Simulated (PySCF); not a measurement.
Al(H)2(F)(HNMe2) (C2H9AlFN), SMILES CNC.[F][AlH2] (of its parts, which are bonded in the computed structure), neutral, multiplicity 1.

Coordinates come from a PBE-D3(BJ)/def2-SVP optimisation.

Method: PBE-D3(BJ)/def2-SVP run with PySCF.

Frequencies are harmonic and unscaled.

Computed vibrational spectrum:
```json
[
 {"mode": "1", "ν (cm⁻¹)": "63", "IR (km/mol)": "0.1", "moving atoms (share of kinetic energy)": "F 32 %, H 26 %, C 25 %, Al 16 %"},
 {"mode": "2", "ν (cm⁻¹)": "137", "IR (km/mol)": "4.6", "moving atoms (share of kinetic energy)": "F 43 %, C 26 %, H 19 %"},
 {"mode": "3", "ν (cm⁻¹)": "196", "IR (km/mol)": "3.5", "moving atoms (share of kinetic energy)": "H 70 %, C 11 %, N 11 %"},
 {"mode": "4", "ν (cm⁻¹)": "225", "IR (km/mol)": "3.9", "moving atoms (share of kinetic energy)": "H 47 %, C 21 %, F 16 %, Al 8 %"},
 {"mode": "5", "ν (cm⁻¹)": "235", "IR (km/mol)": "2.1", "moving atoms (share of kinetic energy)": "H 66 %, C 17 %"},
 {"mode": "6", "ν (cm⁻¹)": "269", "IR (km/mol)": "1.4", "moving atoms (share of kinetic energy)": "H 61 %, Al 20 %, C 16 %"},
 {"mode": "7", "ν (cm⁻¹)": "367", "IR (km/mol)": "5.3", "moving atoms (share of kinetic energy)": "H 49 %, C 22 %, N 18 %, Al 9 %"},
 {"mode": "8", "ν (cm⁻¹)": "445", "IR (km/mol)": "19.8", "moving atoms (share of kinetic energy)": "H 32 %, N 32 %, Al 18 %, C 18 %"},
 {"mode": "9", "ν (cm⁻¹)": "521", "IR (km/mol)": "13.9", "moving atoms (share of kinetic energy)": "H 77 %, N 17 %"},
 {"mode": "10", "ν (cm⁻¹)": "562", "IR (km/mol)": "100.5", "moving atoms (share of kinetic energy)": "H 76 %, Al 14 %"},
 {"mode": "11", "ν (cm⁻¹)": "709", "IR (km/mol)": "291.2", "moving atoms (share of kinetic energy)": "H 80 %, F 12 %"},
 {"mode": "12", "ν (cm⁻¹)": "731", "IR (km/mol)": "146.6", "moving atoms (share of kinetic energy)": "H 72 %, F 20 %"},
 {"mode": "13", "ν (cm⁻¹)": "792", "IR (km/mol)": "216.2", "moving atoms (share of kinetic energy)": "Al 37 %, H 34 %, F 29 %"},
 {"mode": "14", "ν (cm⁻¹)": "909", "IR (km/mol)": "30.7", "moving atoms (share of kinetic energy)": "C 49 %, H 26 %, N 25 %"},
 {"mode": "15", "ν (cm⁻¹)": "984", "IR (km/mol)": "55.8", "moving atoms (share of kinetic energy)": "H 94 %"},
 {"mode": "16", "ν (cm⁻¹)": "1000", "IR (km/mol)": "15.7", "moving atoms (share of kinetic energy)": "H 83 %, C 15 %"},
 {"mode": "17", "ν (cm⁻¹)": "1052", "IR (km/mol)": "0.4", "moving atoms (share of kinetic energy)": "H 72 %, C 24 %"},
 {"mode": "18", "ν (cm⁻¹)": "1128", "IR (km/mol)": "21.8", "moving atoms (share of kinetic energy)": "N 43 %, C 32 %, H 25 %"},
 {"mode": "19", "ν (cm⁻¹)": "1195", "IR (km/mol)": "5.8", "moving atoms (share of kinetic energy)": "H 55 %, N 23 %, C 22 %"},
 {"mode": "20", "ν (cm⁻¹)": "1222", "IR (km/mol)": "5.7", "moving atoms (share of kinetic energy)": "H 63 %, C 21 %, N 15 %"},
 {"mode": "21", "ν (cm⁻¹)": "1369", "IR (km/mol)": "2.3", "moving atoms (share of kinetic energy)": "H 87 %, C 12 %"},
 {"mode": "22", "ν (cm⁻¹)": "1379", "IR (km/mol)": "1.3", "moving atoms (share of kinetic energy)": "H 84 %, C 10 %"},
 {"mode": "23", "ν (cm⁻¹)": "1397", "IR (km/mol)": "1.9", "moving atoms (share of kinetic energy)": "H 83 %, C 16 %"},
 {"mode": "24", "ν (cm⁻¹)": "1419", "IR (km/mol)": "5.3", "moving atoms (share of kinetic energy)": "H 97 %"},
 {"mode": "25", "ν (cm⁻¹)": "1427", "IR (km/mol)": "20.1", "moving atoms (share of kinetic energy)": "H 95 %"},
 {"mode": "26", "ν (cm⁻¹)": "1433", "IR (km/mol)": "16.6", "moving atoms (share of kinetic energy)": "H 95 %"},
 {"mode": "27", "ν (cm⁻¹)": "1437", "IR (km/mol)": "21.9", "moving atoms (share of kinetic energy)": "H 96 %"},
 {"mode": "28", "ν (cm⁻¹)": "1832", "IR (km/mol)": "309.4", "moving atoms (share of kinetic energy)": "H 95 %"},
 {"mode": "29", "ν (cm⁻¹)": "1838", "IR (km/mol)": "100.2", "moving atoms (share of kinetic energy)": "H 98 %"},
 {"mode": "30", "ν (cm⁻¹)": "2966", "IR (km/mol)": "15.3", "moving atoms (share of kinetic energy)": "H 97 %"},
 {"mode": "31", "ν (cm⁻¹)": "2967", "IR (km/mol)": "39.9", "moving atoms (share of kinetic energy)": "H 97 %"},
 {"mode": "32", "ν (cm⁻¹)": "3062", "IR (km/mol)": "14.3", "moving atoms (share of kinetic energy)": "H 91 %, C 9 %"},
 {"mode": "33", "ν (cm⁻¹)": "3066", "IR (km/mol)": "2.6", "moving atoms (share of kinetic energy)": "H 91 %, C 9 %"},
 {"mode": "34", "ν (cm⁻¹)": "3090", "IR (km/mol)": "2.2", "moving atoms (share of kinetic energy)": "H 90 %, C 10 %"},
 {"mode": "35", "ν (cm⁻¹)": "3103", "IR (km/mol)": "0.1", "moving atoms (share of kinetic energy)": "H 90 %, C 10 %"},
 {"mode": "36", "ν (cm⁻¹)": "3397", "IR (km/mol)": "19.8", "moving atoms (share of kinetic energy)": "H 93 %"}
]
```
